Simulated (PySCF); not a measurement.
Trends in electronic spectra. Theory: TDDFT PBE0/def2-SVPD, vertical, gas phase, core orbitals frozen in the response in PySCF 2.14.0, density-fitted response routines. Geometries: GFN2-xTB; one conformer of each isolated species. Triplets are in the Tamm–Dancoff approximation.

Problem. Rank by computed lowest singlet excitation energy, lowest first.
A. `C=CCC[S@@](C)=O`
B. `CSCOC1CC1`
C. `C=C(C)[Si](N)(N)C#N`
D. `CO/C=C\C(=O)Cl`
E. `[SiH3]O[SiH2]O[SiH2]P`

Solution. D (4.49 eV), B (5.45 eV), A (5.76 eV), C (5.99 eV), E (6.17 eV).

```csv
SMILES,S1 (eV),LUMO (eV),first f ≥ 0.01 (nm),T1 (eV),gap (eV),α (au),S1 mainly
CO/C=C\C(=O)Cl,4.49,-1.82,233,3.37,5.84,75.3,H-1→L (94%)
CSCOC1CC1,5.45,0.51,202,5.01,6.94,83.8,H→L (92%)
C=CCC[S@@](C)=O,5.76,0.06,215,4.46,6.82,88.1,H→L (77%)
C=C(C)[Si](N)(N)C#N,5.99,-0.62,207,4.23,7.10,90.9,H→L (61%)
[SiH3]O[SiH2]O[SiH2]P,6.17,-0.23,201,5.45,7.27,107.2,H→L (68%)
```

H and L stand for HOMO and LUMO.

Mean S1 by what the SMILES shows (count): single bonds only 5.81 eV (2); a double or triple bond but no aromatic ring 5.41 eV (3).

- `CO/C=C\C(=O)Cl`: Löwdin shares by element: HOMO carbon 50% or more, oxygen 33% (atoms not listed hold the other 17%); LUMO carbon 58% or more, oxygen 20% or more (atoms not listed hold the other 22%).
- `CSCOC1CC1`: Löwdin shares by element: HOMO sulfur 70%, carbon 17% or more; LUMO sulfur 53%, carbon 15% or more, oxygen 4% (atoms not listed hold the other 28%).
- `C=CCC[S@@](C)=O`: Löwdin shares by element: HOMO oxygen 49%, sulfur 31%, carbon 15% or more; LUMO carbon 57% or more, sulfur 7%, hydrogen 5% or more (atoms not listed hold the other 30%).
- `C=C(C)[Si](N)(N)C#N`: Löwdin shares by element: HOMO carbon 52% or more, nitrogen 29% or more (atoms not listed hold the other 19%); LUMO carbon 55% or more, silicon 13% (atoms not listed hold the other 33%).
- `[SiH3]O[SiH2]O[SiH2]P`: Löwdin shares by element: HOMO phosphorus 59%, silicon 15% or more, hydrogen 12% or more; LUMO silicon 44%, phosphorus 13% (atoms not listed hold the other 44%).

Timing: 5 timed runs behind this (TDDFT PBE0/def2-SVPD; inputs of 12 to 17 atoms) took 74 s to 2 min of wall time each (median 76 s), on one thread (processor not recorded).
